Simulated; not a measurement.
No3+, configuration [Rn] 5f11 7s2 (not the ground configuration).

All-electron calculation, Dirac Kohn-Sham, LDA (Slater exchange, VWN5 correlation), spin-unpolarised, spherical densities, finite nucleus; open shells fill j = l - 1/2 first; Fermi nuclear charge, rms radius 5.9 fm (estimated from 0.836 A^(1/3) + 0.57 fm). Program: a radial shooting solver on a logarithmic mesh with Libxc functionals.

Energy parts (Ry):
total: -73478.3959
kinetic: 95934.8098
electron-nucleus: -194963.8392
Hartree: 26677.4026
exchange-correlation: -1126.7691

Orbitals (lengths in bohr, moments of r in powers of bohr):
orbital,occ.,eigenvalue (Ry),<1/r>
1s1/2,2,-10981.39,149.3
2s1/2,2,-2139.214,38.76
2p1/2,2,-2074.716,38.89
2p3/2,4,-1598.523,25.71
3s1/2,2,-559.5518,13.90
3p1/2,2,-529.0578,13.85
3p3/2,4,-416.4306,10.34
3d3/2,4,-368.2655,10.24
3d5/2,6,-346.9571,9.621
4s1/2,2,-153.0730,5.962
4p1/2,2,-138.7111,5.864
4p3/2,4,-107.8414,4.659
4d3/2,4,-85.14411,4.490
4d5/2,6,-79.72820,4.270
4f5/2,6,-49.79410,4.039
4f7/2,8,-48.27089,3.956
5s1/2,2,-38.13598,2.725
5p1/2,2,-32.08833,2.617
5p3/2,4,-23.87556,2.152
5d3/2,4,-15.00041,1.938
5d5/2,6,-13.78443,1.848
5f5/2,6,-3.86501,1.391
5f7/2,5,-3.66671,1.355
6s1/2,2,-7.82901,1.163
6p1/2,2,-5.90781,1.052
6p3/2,4,-4.45418,0.8599
7s1/2,2,-2.17662,0.4785

The highest occupied level is 7s1/2 at -29.614 eV. The electron density at the nucleus is 1.443e+07 e/bohr^3. Summed over all electrons, <r^2> = 57.23 bohr^2, which gives a Langevin (diamagnetic) susceptibility term of -45.3 x 10^-6 cm^3/mol. The density falls to 0.001 e/bohr^3 at r = 4.09 bohr.

Run on one thread of a shared host, so times are rough (Arm Neoverse N1): 0.26 s of CPU time, 0.26 s wall, 15 iterations on 2297 mesh points.
